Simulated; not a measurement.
A nucleus of charge 108.2 with 108 electrons, 108 electrons, occupied as [Rn] 5f14 6d6 7s2. All-electron calculation, Dirac Kohn-Sham, LDA (Slater exchange, Perdew-Wang correlation), spin-unpolarised, spherical densities, point nucleus; open shells fill j = l - 1/2 first. Program: a radial shooting solver on a logarithmic mesh with Libxc functionals. Some entries of the table are withheld. Estimate them.

orbital  occ.  eigenvalue (eV)  <r> (bohr)
1s1/2       2        -175248.9     0.01041
2s1/2       2              (1)     0.04284
2p1/2       2              (2)     0.03370
2p3/2       4              (3)     0.04646
3s1/2       2        -9278.182      0.1131
3p1/2       2        -8777.310      0.1052
3p3/2       4        -6629.695      0.1280
3d3/2       4        -5908.635      0.1093
3d5/2       6        -5527.387      0.1155
4s1/2       2        -2591.032      0.2432
4p1/2       2        -2357.438         (4)
4p3/2       4        -1754.041         (5)
4d3/2       4        -1407.511      0.2735
4d5/2       6        -1307.035      0.2850
4f5/2       6        -850.8126      0.2648
4f7/2       8        -821.6902      0.2701
5s1/2       2        -644.9302      0.4847
5p1/2       2        -544.4265      0.4954
5p3/2       4        -375.9821      0.5806
5d3/2       4        -234.6445      0.6202
5d5/2       6        -210.5059      0.6469
6s1/2       2        -107.6661       1.020
6p1/2       2         -74.1386       1.106
5f5/2       6         -47.3692         (6)
6p3/2       4         -42.8694       1.359
5f7/2       8         -42.7927         (7)
7s1/2       2          -9.4380       2.728
6d3/2       4              (8)       1.957
6d5/2       2              (9)       2.143

Answer. 
(1) 2s1/2 eigenvalue (eV): -35014.72
(2) 2p1/2 eigenvalue (eV): -33890.60
(3) 2p3/2 eigenvalue (eV): -24941.26
(4) 4p1/2 <r> (bohr): 0.2395
(5) 4p3/2 <r> (bohr): 0.2817
(6) 5f5/2 <r> (bohr): 0.7891
(7) 5f7/2 <r> (bohr): 0.8099
(8) 6d3/2 eigenvalue (eV): -8.1202
(9) 6d5/2 eigenvalue (eV): -6.1305

Time and hardware: the calculation behind this took 0.3 s (wall time) on one thread (processor not recorded).
